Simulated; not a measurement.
The numbers below are computed, except where a source is named.
Ti2+, configuration [Ne] 3s1 3p6 3d2 4d1 (not the ground configuration).

Level of theory: scalar-relativistic Kohn-Sham, AM05, spin-polarised, spherical densities, point nucleus; open shells are filled with parallel spins first (a radial shooting solver on a logarithmic mesh with Libxc functionals).

Energy parts (eV):
| part | energy |
|---|---|
| total | -23087.299 |
| kinetic | 23273.013 |
| electron-nucleus | -54420.796 |
| Hartree | 9133.223 |
| exchange-correlation | -1072.739 |

Orbitals (lengths in bohr, moments of r in powers of bohr; r(max) is where P^2 peaks; r(90%) holds 90 % of the orbital's charge):
| orbital | occ. | eigenvalue (eV) | <r> | r(90%) | r(max) |
|---|---|---|---|---|---|
| 1s up | 1 | -4888.381 | 0.06969 | 0.124 | 0.04562 |
| 1s down | 1 | -4887.883 | 0.06970 | 0.124 | 0.04562 |
| 2s up | 1 | -565.4530 | 0.3256 | 0.506 | 0.2693 |
| 2s down | 1 | -564.1363 | 0.3250 | 0.505 | 0.2692 |
| 2p up | 3 | -473.6022 | 0.2902 | 0.478 | 0.2195 |
| 2p down | 3 | -472.4684 | 0.2896 | 0.476 | 0.2194 |
| 3s up | 1 | -90.7008 | 0.9886 | 1.47 | 0.8632 |
| 3s down | 0 | -86.7856 | 0.9950 | 1.48 | 0.8657 |
| 3p up | 3 | -66.6512 | 1.049 | 1.60 | 0.8897 |
| 3p down | 3 | -62.8953 | 1.059 | 1.62 | 0.8938 |
| 3d up | 2 | -30.2552 | 1.235 | 2.03 | 0.9100 |
| 3d down | 0 | -26.9069 | 1.282 | 2.13 | 0.9272 |
| 4s up | 0 | -21.3051 | 2.735 | 4.00 | 2.412 |
| 4p up | 0 | -16.2705 | 3.186 | 4.66 | 2.837 |
| 4d up | 1 | -9.8255 | 4.294 | 6.24 | 3.950 |
| 4f up | 0 | -5.8334 | 5.576 | 8.14 | 4.892 |

The highest occupied level is 4d up at -9.826 eV. The configuration is held as typed, so some empty levels lie below it. Spin moment in Bohr magnetons: 4. The density falls to 0.001 e/bohr^3 at r = 4.60 bohr.

Run time: the run behind this took 0.13 s on one thread (processor not recorded).
